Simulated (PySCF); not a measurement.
# Nuclear repulsion and electron count by hand

System: AlCl, singlet, geometry from GFN2-xTB (such geometries of metal compounds can be far from the true shape). Level: BLYP/def2-SVP (PySCF). Sums are taken with unrounded values, so a last digit can differ.

Coordinates (Å):

```
atom        x        y         z
----  -------  -------  --------
Al1   0.00000  0.00000  -1.15414
Cl2   0.00000  0.00000   0.88258
```

**Question.** Work out the nuclear repulsion energy and the numbers of alpha and beta electrons.

**Answer.** In atomic units each pair adds Z_i Z_j / r_ij, with r in bohr (1 bohr = 0.529177 Å).
| pair | r (Å) | r (bohr) | Z_i Z_j | term (Eh) |
|---|---|---|---|---|
| Al1-Cl2 | 2.0367 | 3.8488 | 221 | 57.4199 |
The sum is 57.4199 Eh; PySCF gives 57.4199 Eh. The atomic numbers add up to 30, so at charge +0 there are 30 electrons; multiplicity 1 means 0 unpaired, so 15 alpha and 15 beta.
